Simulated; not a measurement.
Values are calculated unless marked as measured or tabulated.
Species: Hg I. Configuration: [Hg]. Code: a radial shooting solver on a logarithmic mesh with Libxc functionals. Model: non-relativistic Kohn-Sham, PBE, spin-polarised, spherical densities, point nucleus; relativity is left out, which matters for an element this heavy.

Unscreened Slater integrals over Kohn-Sham orbitals (hartree). They are taken over the spin-up orbitals.

integral,value
"F0(6s,6s)",0.29106
"F0(6s,5d)",0.36009
"G2(6s,5d)",0.055629
"F0(6s,5p)",0.37152
"G1(6s,5p)",0.018600
"F0(6s,5s)",0.37379
"G0(6s,5s)",0.011956
"F0(5d,5d)",0.62308
"F2(5d,5d)",0.31957
"F4(5d,5d)",0.21086
"F0(5d,5p)",0.70494
"F2(5d,5p)",0.35355
"G1(5d,5p)",0.43595
"G3(5d,5p)",0.26950
"F0(5d,5s)",0.72374
"G2(5d,5s)",0.31764
"F0(5p,5p)",0.82960
"F2(5p,5p)",0.44738
"F0(5p,5s)",0.86156
"G1(5p,5s)",0.59599
"F0(5s,5s)",0.89817

The calculation behind this took 0.32 s of wall time on one thread (processor not recorded).
